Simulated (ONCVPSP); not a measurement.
## Building the ONCV potential for polonium (BLYP, fully relativistic).

```
Element                 : polonium
Generator               : ONCVPSP 4.0.1
Type                    : optimised norm-conserving Vanderbilt (ONCV)
Functional              : BLYP
Relativity              : fully relativistic
Frozen core             : [Xe] 4f14 5d10
Valence charge          : 6
Reference configuration : 6s2 6p4
Partial waves           : 6s: rc 1.60 bohr, ncon 5, nbas 9, qcut 3.7 1/bohr, 1 projector; 6p: rc 2.40 bohr, ncon 5, nbas 10, qcut 3.9 1/bohr, 2 projectors, debl 1.8 Ha; d scattering state at 0.22 Ha: rc 1.60 bohr, ncon 4, nbas 8, qcut 6.1 1/bohr, local
Local potential         : the d channel
Core correction         : Teter function, fcfact 2, rcfact 1.8
```

Open shells are filled in proportion to 2j + 1.

All-electron outer shells of the reference configuration (BLYP, scalar-relativistic, ld1.x):

```csv
shell,level (eV),outermost node (bohr),outermost maximum (bohr)
5p,-105.95,0.47,0.83
5d,-32.99,0.50,0.99
6s,-16.80,0.96,1.79
6p,-5.48,1.11,2.30
```

**Question.** Does the generator finish with these settings?

**Answer.** No. ONCVPSP 4.0.1 stopped with "ERROR pspot: first pseudo wave function has node, program will stop": the optimised pseudo-wave of the first projector has a node, so the radial equation cannot be inverted for a potential. It happened in the d channel.

The ONCVPSP run behind this lasted 1.6 s of wall time on one thread (processor not recorded).
